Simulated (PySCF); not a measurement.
# Removing an electron from `C[Si@@H](O[SiH3])C(F)(F)F`

C₂H₇F₃OSi₂.
Geometry (PBE0-D3(BJ)/def2-SVP, Å), atoms numbered from 1 in this order:
```
atom  x, y, z in Å
C1    -1.176    1.866   -0.613
Si2   -0.421    0.175   -0.659
O3     1.161    0.222   -0.190
Si4    2.436   -0.719    0.328
C5    -1.314   -0.963    0.621
F6    -1.401   -0.391    1.833
F7    -2.562   -1.283    0.243
F8    -0.641   -2.119    0.783
H9    -2.231    1.828   -0.926
H10   -1.130    2.278    0.407
H11   -0.640    2.550   -1.288
H12   -0.561   -0.499   -1.981
H13    2.541   -1.948   -0.514
H14    3.679    0.090    0.192
H15    2.240   -1.105    1.754
```

Level: B3LYP/def2-SVPD (PySCF). Frontier orbitals with their largest atomic shares (Löwdin; up to four atoms above 4 %):

| orbital | ε (eV) | main atoms |
| --- | --- | --- |
| HOMO−3 | -9.66 | Si4 18 %, C1 18 %, Si2 17 %, H13 13 % |
| HOMO−2 | -9.48 | Si4 21 %, H14 16 %, H15 10 %, Si2 10 % |
| HOMO−1 | -8.77 | O3 31 %, Si4 15 %, H13 14 %, C1 11 % |
| HOMO | -8.63 | ? |
| LUMO | -0.41 | Si4 26 %, Si2 16 %, O3 13 %, H13 9 % |
| LUMO+1 | 0.19 | Si2 20 %, C1 20 %, H11 10 %, H9 8 % |
| LUMO+2 | 0.44 | Si4 40 %, H14 12 %, H13 11 %, H15 10 % |

What vertical ionisation energy does ΔSCF give, and how far is −ε(HOMO) from it?

ΔSCF: 10.62 eV (1025 kJ/mol; threshold wavelength 117 nm); ⟨S²⟩ of the doublet left behind is 0.756, against 0.75 for a pure doublet. −ε(HOMO) is 8.63 eV, 1.99 eV below it. For the exact functional −ε(HOMO) would equal the first vertical ionisation energy; B3LYP (global hybrid, 20 % exact exchange) falls short of its own ΔSCF value by 19 %.

On which atoms does the HOMO lie?

O3 (siloxane oxygen) 28 %, Si4 (oxygen-bound silicon) 12 %, C5 (CF3 carbon) 11 %, H15 (Si–H hydrogen) 11 %, so no atom holds as much as 40 %. The HOMO−1 lies 0.14 eV lower.

With α = 82.1 au, estimate the like-pair dispersion coefficient by London's formula C6 = (3/4)α²I.

I = 0.3905 Eh, so C6 ≈ 1970 au; the Casimir–Polder integral at the same level gives 2810 au, 1.43 times as much.

How many of the 10 lowest singlet excitations (vertical TDDFT, same level) lie below the ionisation energy?

All 10; they run from 7.14 to 8.58 eV.

Shift the occupied levels rigidly so that −ε(HOMO) equals the ΔSCF value. What binding energies result?

The shift is +1.99 eV: HOMO 10.62, HOMO−1 10.76, HOMO−2 11.47, HOMO−3 11.65 eV. A rigid shift is only a rough guide to the deeper ionisations.

What kinetic energy would electrons from this vertical process carry with 118.2 nm light (10.49 eV)?

The photon is 0.13 eV short of the vertical value.

The structure is a single PBE0-D3(BJ)/def2-SVP conformer in the gas phase; no vibrational or solvent corrections.

Time and hardware: the TDDFT B3LYP/def2-SVPD run behind this (15 atoms in its input) took 6.7 min of wall time on one thread of Arm Neoverse V2, with a peak memory of 1.1 GiB. The host was shared with other jobs, which can slow a run.
